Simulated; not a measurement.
# Si29H34(Br)2 nanodot, groups spread as far apart as possible (charge 0, multiplicity 1)

Computed with PBE0-D3(BJ)/def2-SVP // PBE-D3(BJ)/def2-SVP.

The HOMO comes out as -7.17 eV. The dipole moment comes out as 1.33 D. The LUMO is -2.10 eV, the HOMO–LUMO gap is 5.08 eV and the total energy comes out as -13557.4405 Ha.

Bond lengths (Å): Si1–Si2 2.352, Si1–Si3 2.352, Si1–Si4 2.352, Si1–Si5 2.352, Si2–Si6 2.353, Si2–Si8 2.357, Si2–Si11 2.357, Si3–Si7 2.359, Si3–Si9 2.359, Si3–Si12 2.359, Si4–Si10 2.359, Si4–Si14 2.359, Si4–Si15 2.359, Si5–Si13 2.357, Si5–Si16 2.357, Si5–Si17 2.353, Si6–Si18 2.356, Si6–Si20 2.356, Si6–Br64 2.276, Si7–Si18 2.363, Si7–Si21 2.360, Si7–H30 1.512, Si8–Si19 2.359, Si8–Si22 2.361, Si8–H31 1.510, Si9–Si19 2.361, Si9–Si23 2.361, Si9–H32 1.512, Si10–Si20 2.363, Si10–Si21 2.360, Si10–H33 1.512, Si11–Si24 2.359, Si11–Si25 2.361, Si11–H34 1.510, Si12–Si26 2.360, Si12–Si27 2.363, Si12–H35 1.512, Si13–Si22 2.361, Si13–Si23 2.359, Si13–H36 1.510, Si14–Si24 2.361, Si14–Si28 2.361, Si14–H37 1.512, Si15–Si26 2.360, Si15–Si29 2.363, Si15–H38 1.512, Si16–Si25 2.361, Si16–Si28 2.359, Si16–H39 1.510, Si17–Si27 2.356, Si17–Si29 2.356, Si17–Br65 2.276, Si18–H40 1.509, Si18–H41 1.502, Si19–H42 1.503, Si19–H43 1.510, Si20–H44 1.509, Si20–H45 1.502, Si21–H46 1.510, Si21–H47 1.503, Si22–H48 1.511, Si22–H49 1.503, Si23–H50 1.510, Si23–H51 1.503, Si24–H52 1.503, Si24–H53 1.510, Si25–H54 1.503, Si25–H55 1.511, Si26–H56 1.503, Si26–H57 1.510, Si27–H58 1.502, Si27–H59 1.509, Si28–H60 1.510, Si28–H61 1.503, Si29–H62 1.502, Si29–H63 1.509. Angles (°): Si2–Si1–Si3 109.7, Si2–Si1–Si4 109.7, Si2–Si1–Si5 108.2, Si3–Si1–Si4 109.9, Si3–Si1–Si5 109.7, Si4–Si1–Si5 109.7, Si1–Si2–Si6 107.8, Si1–Si2–Si8 110.2, Si1–Si2–Si11 110.2, Si6–Si2–Si8 109.4, Si6–Si2–Si11 109.4, Si8–Si2–Si11 109.9, Si1–Si3–Si7 109.4, Si1–Si3–Si9 109.5, Si1–Si3–Si12 109.4, Si7–Si3–Si9 109.6, Si7–Si3–Si12 109.2, Si9–Si3–Si12 109.6, Si1–Si4–Si10 109.4, Si1–Si4–Si14 109.5, Si1–Si4–Si15 109.4, Si10–Si4–Si14 109.6, Si10–Si4–Si15 109.2, Si14–Si4–Si15 109.6, Si1–Si5–Si13 110.2, Si1–Si5–Si16 110.2, Si1–Si5–Si17 107.8, Si13–Si5–Si16 109.9, Si13–Si5–Si17 109.4, Si16–Si5–Si17 109.4, Si2–Si6–Si18 113.9, Si2–Si6–Si20 113.9, Si2–Si6–Br64 107.2, Si18–Si6–Si20 103.7, Si18–Si6–Br64 109.0, Si20–Si6–Br64 109.0, Si3–Si7–Si18 112.5, Si3–Si7–Si21 112.8, Si3–Si7–H30 109.0, Si18–Si7–Si21 103.0, Si18–Si7–H30 109.7, Si21–Si7–H30 109.8, Si2–Si8–Si19 112.7, Si2–Si8–Si22 111.9, Si2–Si8–H31 108.7, Si19–Si8–Si22 103.1, Si19–Si8–H31 110.3, Si22–Si8–H31 110.0, Si3–Si9–Si19 112.6, Si3–Si9–Si23 112.6, Si3–Si9–H32 108.5, Si19–Si9–Si23 103.4, Si19–Si9–H32 109.8, Si23–Si9–H32 109.8, Si4–Si10–Si20 112.5, Si4–Si10–Si21 112.8, Si4–Si10–H33 109.0, Si20–Si10–Si21 103.0, Si20–Si10–H33 109.7, Si21–Si10–H33 109.8, Si2–Si11–Si24 112.7, Si2–Si11–Si25 111.9, Si2–Si11–H34 108.7, Si24–Si11–Si25 103.1, Si24–Si11–H34 110.3, Si25–Si11–H34 110.0, Si3–Si12–Si26 112.8, Si3–Si12–Si27 112.5, Si3–Si12–H35 109.0, Si26–Si12–Si27 103.0, Si26–Si12–H35 109.8, Si27–Si12–H35 109.7, Si5–Si13–Si22 111.9, Si5–Si13–Si23 112.7, Si5–Si13–H36 108.7, Si22–Si13–Si23 103.1, Si22–Si13–H36 110.0, Si23–Si13–H36 110.3, Si4–Si14–Si24 112.6, Si4–Si14–Si28 112.6, Si4–Si14–H37 108.5, Si24–Si14–Si28 103.4, Si24–Si14–H37 109.8, Si28–Si14–H37 109.8, Si4–Si15–Si26 112.8, Si4–Si15–Si29 112.5, Si4–Si15–H38 109.0, Si26–Si15–Si29 103.0, Si26–Si15–H38 109.8, Si29–Si15–H38 109.7, Si5–Si16–Si25 111.9, Si5–Si16–Si28 112.7, Si5–Si16–H39 108.7, Si25–Si16–Si28 103.1, Si25–Si16–H39 110.0, Si28–Si16–H39 110.3, Si5–Si17–Si27 113.9, Si5–Si17–Si29 113.9, Si5–Si17–Br65 107.2, Si27–Si17–Si29 103.7, Si27–Si17–Br65 109.0, Si29–Si17–Br65 109.0, Si6–Si18–Si7 107.9, Si6–Si18–H40 106.9, Si6–Si18–H41 112.1, Si7–Si18–H40 108.0, Si7–Si18–H41 113.3, H40–Si18–H41 108.5, Si8–Si19–Si9 109.1, Si8–Si19–H42 112.5, Si8–Si19–H43 107.3, Si9–Si19–H42 112.5, Si9–Si19–H43 107.2, H42–Si19–H43 108.0, Si6–Si20–Si10 107.9, Si6–Si20–H44 106.9, Si6–Si20–H45 112.1, Si10–Si20–H44 108.0, Si10–Si20–H45 113.3, H44–Si20–H45 108.5, Si7–Si21–Si10 109.3, Si7–Si21–H46 107.3, Si7–Si21–H47 112.4, Si10–Si21–H46 107.3, Si10–Si21–H47 112.4, H46–Si21–H47 108.0, Si8–Si22–Si13 109.4, Si8–Si22–H48 107.2, Si8–Si22–H49 112.4, Si13–Si22–H48 107.2, Si13–Si22–H49 112.4, H48–Si22–H49 107.9, Si9–Si23–Si13 109.1, Si9–Si23–H50 107.2, Si9–Si23–H51 112.5, Si13–Si23–H50 107.3, Si13–Si23–H51 112.5, H50–Si23–H51 108.0, Si11–Si24–Si14 109.1, Si11–Si24–H52 112.5, Si11–Si24–H53 107.3, Si14–Si24–H52 112.5, Si14–Si24–H53 107.2, H52–Si24–H53 108.0, Si11–Si25–Si16 109.4, Si11–Si25–H54 112.4, Si11–Si25–H55 107.2, Si16–Si25–H54 112.4, Si16–Si25–H55 107.2, H54–Si25–H55 107.9, Si12–Si26–Si15 109.3, Si12–Si26–H56 112.4, Si12–Si26–H57 107.3, Si15–Si26–H56 112.4, Si15–Si26–H57 107.3, H56–Si26–H57 108.0, Si12–Si27–Si17 107.9, Si12–Si27–H58 113.3, Si12–Si27–H59 108.0, Si17–Si27–H58 112.1, Si17–Si27–H59 106.9, H58–Si27–H59 108.5, Si14–Si28–Si16 109.1, Si14–Si28–H60 107.2, Si14–Si28–H61 112.5, Si16–Si28–H60 107.3, Si16–Si28–H61 112.5, H60–Si28–H61 108.0, Si15–Si29–Si17 107.9, Si15–Si29–H62 113.3, Si15–Si29–H63 108.0, Si17–Si29–H62 112.1, Si17–Si29–H63 106.9, H62–Si29–H63 108.5.
Charge 0, spin multiplicity 1.
